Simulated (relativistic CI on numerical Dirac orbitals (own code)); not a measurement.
Radial parameters of Ra³⁺

Calculated at this level of theory: Dirac-Coulomb-Breit CI, orbitals from a KLI potential per configuration, a model potential for QED, valence Slater integrals scaled by 0.85, P86 correlation energy added to each configuration (own radial code, finite nucleus).

Slater integrals F^k, G^k are unscaled and averaged over j, outside the closed core [Xe] 4f14 5d10; ζ comes from projecting the Hamiltonian with its Breit term on Σ l·s of the shell.

- 6s2.6p5: ζ(6p) = 33591 cm⁻¹; <r>(6p) = 2.002, <r^2>(6p) = 4.494 (bohr units).
- 6s2.6p4.6d: F^2(6p,6p) = 54361, ζ(6p) = 34692, F^2(6p,6d) = 38528, G^1(6p,6d) = 40766, G^3(6p,6d) = 25964, ζ(6d) = 1417.9 cm⁻¹; <r>(6p) = 1.984, <r^2>(6p) = 4.411, <r>(6d) = 2.832, <r^2>(6d) = 9.023 (bohr units).
- 6s2.6p4.6f: F^2(6p,6p) = 55072, ζ(6p) = 35810, F^2(6p,6f) = 9840.7, G^2(6p,6f) = 1755.6, G^4(6p,6f) = 1607.3, ζ(6f) = 120.78 cm⁻¹; <r>(6p) = 1.962, <r^2>(6p) = 4.31, <r>(6f) = 5.566, <r^2>(6f) = 34.59 (bohr units).

In this model ζ of a weakly bound d, f or g electron outside closed shells comes out too small, for d by up to a factor of two or three and at times with the wrong sign; that of an outer p electron is too small as well.

For a near-neutral ion this model can misplace configurations by up to about 10,000 cm⁻¹ (more where the count of f electrons changes) and terms by 10 to 25 % of their spread. Rates follow the energies as ν³ (E1, M1) or ν⁵ (E2), so they and the lifetimes can be off by large factors. The fine structure of a lone outer electron comes out too small, for d and f at times inverted, and misplaced configurations move strength between like terms.

Averages of the first 10 configurations, taken without configuration mixing, which lowers the lowest level and can move excited configurations by several eV; other configurations of the list can lie among them:

| Configuration | Parity | States | Average energy above the lowest level (eV) |
| --- | --- | --- | --- |
| 6s2.6p5 | odd | 6 | 2.4 |
| 6s2.6p4.6d | even | 150 | 22.6 |
| 6s.6p6 | even | 2 | 24.2 |
| 6s2.6p4.6f | odd | 210 | 35.4 |
| 6s2.6p4.7s | even | 30 | 23.5 |
| 6s2.6p4.5f | odd | 210 | 25.0 |
| 6s2.6p4.7p | odd | 90 | 28.5 |
| 6s.6p5.6d | odd | 120 | 43.8 |
| 6s2.6p4.8s | even | 30 | 34.2 |
| 6s2.6p4.7d | even | 150 | 34.4 |

Time and hardware: the run behind this took 2.6 s (wall time) on one thread of Arm Neoverse N1. The host was shared with other jobs.
